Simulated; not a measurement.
Reactions of `[CH3][GeH]([NH2])[CH]=O`.

Calculated with an electronic-structure code (gas phase, PBE0-D4/def2-TZVP geometries, no zero-point term in ΔE). CCSD(T)/CBS is the MP2 limit (def2-TZVPP, def2-QZVPP) plus CCSD(T) − MP2 in def2-TZVPP, frozen cores. This one scheme is used for every species. Double bonds are as drawn, so ΔE can hold a change between cis and trans. DFT in def2-TZVPP. def2 core potentials past Kr. For Ge, Mo, Nb outer-core shells are correlated without core-valence functions, which leaves a few kJ/mol of doubt a bond. Scalar relativity is left out up to krypton. One conformer a species, not always the lowest.

| reaction | r2SCAN-D4 (kcal/mol) | ωB97X-V (kcal/mol) | CCSD(T)/CBS(def2) (kcal/mol) |
| --- | --- | --- | --- |
| `[CH3][GeH]([NH2])[CH]=O` + `B[O][GeH3]` → `[BH2][GeH]([CH3])[NH2]` + `O=C[O][GeH3]` | 20.8 | 21.4 | 22.9 |
| `[CH3][GeH]([NH2])[CH]=O` + `OC/C=C/Cl` → `[NH2][GeH2][CH]=O` + `C/C(Cl)=C/CO` | 4.3 | 4.2 | 4.9 |
| `[CH3][GeH]([NH2])[CH]=O` + `N[SiH](F)CO` → `[CH3][GeH]([NH2])[F]` + `N[SiH](C=O)CO` | 16.2 | 15.2 | 16.6 |
| `[CH3][GeH]([NH2])[CH]=O` + `N=CCl` → `[CH3][GeH]([NH2])[Cl]` + `N=CC=O` | -35.7 | -36.5 | -36.7 |
| `[CH3][GeH]([NH2])[CH]=O` + `[O]=[Mo](=[O])([OH])[F]` → `C[O][Mo](=[O])(=[O])[F]` + `[NH2][GeH2][CH]=O` | 18.7 | 18.2 | 19.7 |
| `[CH3][GeH]([NH2])[CH]=O` + `[NH2][Al]([OH])[SH]` → `C[NH][Al]([OH])[SH]` + `[NH2][GeH2][CH]=O` | 19.5 | 18.5 | 20.2 |
| `[CH3][GeH]([NH2])[CH]=O` + `[NH]=[Nb]([NH2])([Cl])[Cl]` → `[CH3][GeH]([Cl])[CH]=O` + `[NH]=[Nb]([NH2])([NH2])[Cl]` | 1.2 | 0.9 | 1.9 |
| `[CH3][GeH]([NH2])[CH]=O` + `CN[SiH2]O` → `[CH3][GeH]([NH2])[OH]` + `CN[SiH2]C=O` | 13.9 | 13.2 | 13.8 |
| `[CH3][GeH]([NH2])[CH]=O` + `[NH2][GeH2][Cl]` → `[CH3][GeH]([NH2])[NH2]` + `O=[CH][GeH2][Cl]` | 1.6 | 1.7 | 1.4 |

Largest T1 diagnostic: 0.025, for `[O]=[Mo](=[O])([OH])[F]`.

Wall-clock times of runs on species here (5 to 13 atoms): PBE0-D4/def2-TZVPP single point (26 runs), 1.2 to 10 s each on 2 to 4 threads, plus one NVIDIA H100 GPU for 2 of the runs; CCSD(T)/def2-TZVPP single point (26 runs), 7 s to 8.4 min each on 2 to 4 threads, plus one NVIDIA H100 GPU for 2 of the runs. They ran on various AMD EPYC, Arm Neoverse and Intel Xeon processors (where recorded). Some hosts and some GPUs were shared with other jobs. The program was a development build.
